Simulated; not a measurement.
The numbers below are computed, except where a source is named.
Sg3+, configuration [Rn] 5f14 6d3 (the NIST ground configuration).

Level of theory: scalar-relativistic Kohn-Sham, LDA (Slater exchange, Perdew-Wang correlation), spin-polarised, spherical densities, finite nucleus; open shells are filled with parallel spins first (spin-orbit coupling, left out, can overturn this in heavy ions); Fermi nuclear charge, rms radius 5.97 fm (estimated from 0.836 A^(1/3) + 0.57 fm) (a radial shooting solver on a logarithmic mesh with Libxc functionals).

Energy parts (hartree):
| part | energy |
|---|---|
| total | -40433.4262 |
| kinetic | 51201.0694 |
| electron-nucleus | -105606.0158 |
| Hartree | 14566.0512 |
| exchange-correlation | -594.5310 |

Orbitals (lengths in bohr, moments of r in powers of bohr):
| orbital | occ. | eigenvalue (hartree) | <1/r> |
|---|---|---|---|
| 1s down | 1 | -6086.068 | 163.0 |
| 1s up | 1 | -6086.068 | 163.0 |
| 2s up | 1 | -1207.220 | 38.53 |
| 2s down | 1 | -1207.218 | 38.53 |
| 2p up | 3 | -941.7222 | 29.09 |
| 2p down | 3 | -941.7197 | 29.09 |
| 3s up | 1 | -318.9869 | 13.92 |
| 3s down | 1 | -318.9858 | 13.92 |
| 3p up | 3 | -247.4992 | 11.34 |
| 3p down | 3 | -247.4981 | 11.34 |
| 3d up | 5 | -198.7444 | 10.31 |
| 3d down | 5 | -198.7426 | 10.31 |
| 4s up | 1 | -88.70700 | 6.106 |
| 4s down | 1 | -88.70480 | 6.106 |
| 4p up | 3 | -65.50723 | 5.112 |
| 4p down | 3 | -65.50508 | 5.112 |
| 4d up | 5 | -46.94116 | 4.595 |
| 4d down | 5 | -46.93868 | 4.595 |
| 4f up | 7 | -28.89929 | 4.249 |
| 4f down | 7 | -28.89699 | 4.249 |
| 5s up | 1 | -22.31125 | 2.870 |
| 5s down | 1 | -22.30644 | 2.870 |
| 5p up | 3 | -14.69947 | 2.393 |
| 5p down | 3 | -14.69500 | 2.393 |
| 5d up | 5 | -8.13268 | 2.025 |
| 5d down | 5 | -8.12756 | 2.025 |
| 6s up | 1 | -4.38105 | 1.244 |
| 6s down | 1 | -4.35389 | 1.250 |
| 6p up | 3 | -2.53250 | 0.9546 |
| 6p down | 3 | -2.48264 | 0.9629 |
| 5f up | 7 | -2.13252 | 1.520 |
| 5f down | 7 | -2.11816 | 1.527 |
| 6d up | 3 | -1.11257 | 0.6399 |
| 6d down | 0 | -1.04122 | 0.6415 |

The highest occupied level is 6d up at -30.275 eV. The spin density at the nucleus is -78.05 e/bohr^3 (1s -0.70, 2s -3.59, 3s 1.05, 4s 1.31, 5s 0.38, 6s -76.51). The density falls to 0.001 e/bohr^3 at r = 3.62 bohr. The electron density at the nucleus is 2.33e+07 e/bohr^3 (large components only). Summed over all electrons, <r^2> = 51.45 bohr^2, which gives a Langevin (diamagnetic) susceptibility term of -40.8 x 10^-6 cm^3/mol. Spin moment in Bohr magnetons: 3. For comparison, the ionisation energy in NIST's Atomic Spectra Database is 35.5 eV (semi-empirical). In exact Kohn-Sham theory the highest level is minus the ionisation energy, but local and semilocal functionals leave it too shallow, through self-interaction and a potential that decays too fast; potentials with the right tail come closer.

The calculation behind this took 0.35 s of wall time on one thread (processor not recorded).
